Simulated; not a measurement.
A geometry optimisation was started from the structure below. C2H7F2Si2 (charge +1), drawn as FC[Si+](F)C[SiH3].

```xyz
13

F      1.8347    -2.1447     0.2408
Si     1.0110    -0.7177    -0.1170
C      1.8511     0.9319     0.1232
C     -0.7373    -0.7889    -0.7679
F      3.1336     0.7321     0.5961
Si    -1.8807     0.1079     0.4044
H      1.8933     1.4686    -0.8466
H      1.2768     1.5358     0.8554
H     -1.0557    -1.8479    -0.8547
H     -0.7793    -0.3070    -1.7661
H     -1.4729     1.5170     0.5080
H     -1.8177    -0.5219     1.7317
H     -3.2570     0.0348    -0.1073
```
Charge +1, spin multiplicity 1.

### Question
What does the optimisation end at, by B3LYP (VWN5)-D3(BJ)/def2-TZVP, restricted?

### Answer
After 21 energy evaluations the energy has fallen by 50.1 kJ/mol and the intended bonds are there. The end point (C1): minimum.

Final geometry:
Bonds (Å): F1–Si2 1.556, Si2–C3 1.876, Si2–C4 1.785, C3–F5 1.369, C3–H7 1.098, C3–H8 1.099, C4–Si6 1.962, C4–H9 1.094, C4–H10 1.095, Si6–H11 1.476, Si6–H12 1.473, Si6–H13 1.471; angles (°): F1–Si2–C3 114.2, F1–Si2–C4 118.4, C3–Si2–C4 127.2, Si2–C3–F5 110.3, Si2–C3–H7 109.5, Si2–C3–H8 108.8, F5–C3–H7 110.4, F5–C3–H8 110.4, H7–C3–H8 107.3, Si2–C4–Si6 113.2, Si2–C4–H9 110.5, Si2–C4–H10 109.7, Si6–C4–H9 106.6, Si6–C4–H10 106.7, H9–C4–H10 109.9, C4–Si6–H11 106.3, C4–Si6–H12 106.6, C4–Si6–H13 104.8, H11–Si6–H12 111.4, H11–Si6–H13 112.9, H12–Si6–H13 114.0.

Another start of this set ends 278.4 kJ/mol lower at this level (F[Si@@H]1CC[SiH2][F+]1; C1). Bonds are judged by distance (1.2 times the sum of covalent radii, 1.32 for bridging hydrogen, 1.5 where pieces are held stiffly; atoms across a flat four-ring of two O, N, S or halogen bridges, and doubly bridged s-block atoms, are not joined).
